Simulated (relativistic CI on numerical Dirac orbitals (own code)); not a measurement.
# Slater and spin-orbit integrals, Rf XXXV

Method of calculation: Dirac-Coulomb-Breit CI, KLI orbitals optimised for each configuration, model QED (radiative potential, 1s self-energy scaled to tabulated hydrogen-like ionisation energies), unscaled Slater integrals (own radial code, finite nucleus).

Slater integrals F^k, G^k are unscaled and averaged over j, outside the closed core [Kr] 4d10 4f14; ζ comes from projecting the Hamiltonian with its Breit term on Σ l·s of the shell.

- 5s2 5p6 5d2: F^2(5d,5d) = 174890, F^4(5d,5d) = 121300, ζ(5d) = 82694 cm⁻¹; <r>(5d) = 0.5927, <r^2>(5d) = 0.3951 (bohr units).
- 5s2 5p6 5d 5f: ζ(5d) = 82878, F^2(5d,5f) = 167040, F^4(5d,5f) = 114650, G^1(5d,5f) = 206030, G^3(5d,5f) = 133190, G^5(5d,5f) = 97855, ζ(5f) = 14647 cm⁻¹; <r>(5d) = 0.5928, <r^2>(5d) = 0.3952, <r>(5f) = 0.6272, <r^2>(5f) = 0.4461 (bohr units).
- 5s2 5p5 5d3: ζ(5p) = 813540, F^2(5d,5d) = 174960, F^4(5d,5d) = 121350, F^2(5p,5d) = 180190, G^1(5p,5d) = 222320, G^3(5p,5d) = 142400, ζ(5d) = 82971 cm⁻¹; <r>(5p) = 0.5462, <r^2>(5p) = 0.3345, <r>(5d) = 0.5924, <r^2>(5d) = 0.3947 (bohr units).

Q: Give the Racah parameters of the d shell in 5s2 5p6 5d2.

A: B = F²/49 − 5F⁴/441 = 2194 cm⁻¹ and C = 35F⁴/441 = 9627 cm⁻¹.

Averages of the first 10 configurations, taken without configuration mixing, which lowers the lowest level and can move excited configurations by several eV; other configurations of the list can lie among them:

| Configuration | Parity | States | Average energy above the lowest level (eV) |
| --- | --- | --- | --- |
| 5s2 5p6 5d2 | even | 45 | 34.8 |
| 5s2 5p6 5d 5f | odd | 140 | 228.3 |
| 5s2 5p5 5d3 | odd | 720 | 244.5 |
| 5s2 5p6 5d 5g | even | 180 | 401.8 |
| 5s2 5p6 5d 6s | even | 20 | 269.2 |
| 5s2 5p5 5d2 5f | even | 3780 | 436.3 |
| 5s 5p6 5d3 | even | 240 | 446.9 |
| 5s2 5p6 5f 6s | odd | 28 | 464.0 |
| 5s2 5p6 5d 6p | odd | 60 | 357.8 |
| 5s2 5p5 5d2 5g | odd | 4860 | 610.1 |

Timing: the calculation behind this took 1.7 s of wall time on one thread of Arm Neoverse V2. The host was shared with other jobs, which can slow a run.
